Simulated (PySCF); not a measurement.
Precursor series metal swap MX4 F. All species are isolated molecules in the gas phase.

The HOMO–LUMO gap from two functionals at the same geometries (PBE-D3(BJ)/def2-SVP), both in PySCF: PBE-D3(BJ)/def2-TZVP and TPSSh-D3(BJ)/def2-TZVP. 

| species | PBE-D3(BJ)/def2-TZVP (eV) |
|---|---|
| M = Nb, oxo ([Nb(=O)(F)3]) | 5.63 |
| M = Mo, oxo ([Mo(=O)(F)4]) | 4.24 |
| M = Cr, dioxo ([Cr(=O)2(F)2]) | 2.91 |
| M = W, dioxo ([W(=O)2(F)2]) | 4.59 |

Question: What does TPSSh-D3(BJ)/def2-TZVP give for each?

Answer: 
- M = Nb, oxo ([Nb(=O)(F)3]): 6.76
- M = Mo, oxo ([Mo(=O)(F)4]): 5.30
- M = Cr, dioxo ([Cr(=O)2(F)2]): 3.97
- M = W, dioxo ([W(=O)2(F)2]): 5.68
Over these rows, drawn at random from the members with no instability flagged (it was tested for open shells, ions and some series alone), PBE minus TPSSh-D3(BJ): mean -1.09 eV, from -1.13 eV to -1.06 eV.
